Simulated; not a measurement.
ClGe, charge +1, singlet, at a GFN2-xTB geometry (a state made from the parent by changing its charge).

Here is a job for the program.
Input:
```yaml
crystal:
  periodic: [false, false, false]
  atoms:
    - {symbol: Cl, position_ang: [-0.00000000, -0.00000000, -1.31702698]}
    - {symbol: Ge, position_ang: [0.00000000, 0.00000000, 0.69967058]}
basis:
  gaussian:
    orbitals: aug-pcseg-1.json
hamiltonian:
  xc: hf
total_charge: 1
```
The basis file holds aug-pcseg-1 in the JSON format of the Basis Set Exchange.

Q: What does this run give for the total energy, number of basis functions?

A: 
```json
{
 "total_energy": "-2534.315155 Ha",
 "number_of_basis_functions": "63"
}
```
